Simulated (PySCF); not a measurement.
## Ionisation energy of Fr⁷⁹⁺ by level of theory

Fr⁷⁹⁺ [He] 2s2 2p4 [2p1/2^2 2p3/2^2, M_J = 2] → Fr⁸⁰⁺ [He] 2s2 2p3 [2p1/2^2 2p3/2^1, M_J = 3/2], as a difference of total energies. All numbers are calculated (PySCF 2.14, the two-component X2C-1e Hamiltonian, in an even-tempered Gaussian basis (16 s from 73 bohr⁻², ratio 2.4; 13 p from 94 bohr⁻², ratio 2.4; 5 d from 310 bohr⁻², ratio 2.6; 4 f from 470 bohr⁻², ratio 2.6)). Correlated levels: nothing frozen; the 22 highest virtual spinors dropped. "Screened" scales the spin-orbit matrix elements by Boettger's factors to mimic the two-electron term; Breit and QED terms are absent.

```tsv
method	ionisation energy (eV)
GHF (spin-free)	23967.9
GMP2 (spin-free)	23969.8
GHF (screened spin-orbit)	23193.1
GMP2 (screened spin-orbit)	23193.7
```

For this ion Breit and QED terms and the two-electron picture change, all absent here, outweigh the correlation shift from GHF to GMP2.

The spin-free rows relax to the high-spin LS determinant and lack the spin-orbit shift.

The labels give the starting determinants; with spin-orbit coupling the two ends relaxed to ⟨J²⟩ = 6.00, ⟨L²⟩ = 3.34, ⟨S²⟩ = 1.38 and ⟨J²⟩ = 3.75, ⟨L²⟩ = 2.65, ⟨S²⟩ = 1.45.

For comparison: 23170 ± 140 eV (theoretical estimate listed by NIST; NIST Atomic Spectra Database, ionization energies).
